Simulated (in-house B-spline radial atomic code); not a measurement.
Whole-atom quantities along the 60-electron series, configuration [Kr] 4d10 4f14. Breit and QED terms are first order and not part of the total energy; the density at the nucleus is averaged over the nuclear charge. Computed with a B-spline radial code for spherical atoms: Dirac-Hartree-Fock, average of the configuration, finite nuclei.

| ion | Z | E/Z² (Eh) | Σ<r²> (bohr²) | n(0)/Z³ (bohr⁻³) | Lamb diamagnetic shielding (ppm) | repulsion over attraction | Breit energy (eV) | self-energy (eV) | vacuum polarisation (eV) | Dirac less non-relativistic energy (Eh) |
| --- | --- | --- | --- | --- | --- | --- | --- | --- | --- | --- |
| Po24+ | 84 | -3.117 | 6.5049 | 4.8573 | 11504.6 | 0.12168 | 712.34 | 628.01 | -131.06 | -1546.98 |
| At25+ | 85 | -3.1346 | 6.2266 | 5.0935 | 11719.3 | 0.12029 | 742.77 | 659.13 | -139.69 | -1634.57 |
| Rn26+ | 86 | -3.1522 | 5.9667 | 5.2641 | 11936.4 | 0.1189 | 774.15 | 691.59 | -148.69 | -1725.87 |
| Fr27+ | 87 | ? | ? | ? | ? | ? | ? | ? | ? | ? |
| Ra28+ | 88 | -3.1874 | 5.4953 | 5.7638 | 12380.9 | 0.11615 | 840.05 | 760.91 | -168.71 | -1922.17 |
| Ac29+ | 89 | ? | ? | ? | ? | ? | ? | ? | ? | ? |
| Th30+ | 90 | -3.2227 | 5.0791 | 6.3045 | 12838.8 | 0.11343 | 910.22 | 836.55 | -191.32 | -2137.02 |
| Pa31+ | 91 | -3.2404 | 4.889 | 6.6729 | 13073.9 | 0.11207 | 947.05 | 876.96 | -203.93 | -2252.39 |
| U32+ | 92 | -3.258 | 4.7094 | 6.9035 | 13311.4 | 0.11074 | 984.93 | 919.17 | -216.9 | -2372.05 |

(1) Fill in the row of Fr27+.

(2) Fill in the row of Ac29+.

(3) With what power of Z does the column «Dirac less non-relativistic energy (Eh)» change over this range?

## Answers

(1) E/Z² (Eh): -3.1698; Σ<r²> (bohr²): 5.7234; n(0)/Z³ (bohr⁻³): 5.5122; Lamb diamagnetic shielding (ppm): 12157.1; repulsion over attraction: 0.11752; Breit energy (eV): 806.58; self-energy (eV): 725.49; vacuum polarisation (eV): -158.41; Dirac less non-relativistic energy (Eh): -1821.81.

(2) E/Z² (Eh): -3.2051; Σ<r²> (bohr²): 5.2809; n(0)/Z³ (bohr⁻³): 6.0728; Lamb diamagnetic shielding (ppm): 12608.5; repulsion over attraction: 0.11478; Breit energy (eV): 874.61; self-energy (eV): 797.92; vacuum polarisation (eV): -179.78; Dirac less non-relativistic energy (Eh): -2027.45.

(3) A fit of the logarithm of its size against log Z from Z = 84 to 92 has slope 4.70. An unscreened hydrogenic electron would give 4 at low Z; screening and relativity both raise the apparent power.

Run times: 18 timed runs behind this took 0.06 to 1.5 s of wall time each (median 0.41 s), on one thread (processor not recorded).
